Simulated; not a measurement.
The gradient vanishes at this geometry of [Ru(O)4]+.

```xyz
5

Ru     0.0062     0.0475    -0.0085
O      1.1728     0.7053    -1.0118
O      0.7297    -0.9359     1.2298
O     -0.9904    -1.0889    -0.8690
O     -0.9185     1.2720     0.6595
```
Charge +1, spin multiplicity 2.

### Question
Is this stationary point a minimum or a saddle point for PBE-D3(BJ)/def2-TZVP with def2 ECPs, unrestricted? Give the evidence from the Hessian.

### Answer
Minimum. Harmonic wavenumbers (cm⁻¹): 230, 270, 298, 301, 346, 348, 824, 898, 950. The finite-difference Hessian keeps the D3 coordination weights fixed. Another start of this set ends 1.39 kcal/mol lower at this level (bonds 1 O–O, 4 O–Ru; C2). At this point <S²> = 0.80. Spin–orbit coupling is left out, which matters for heavy atoms. The multiplicity was held at 2; other spin states were not compared, and one may lie lower.
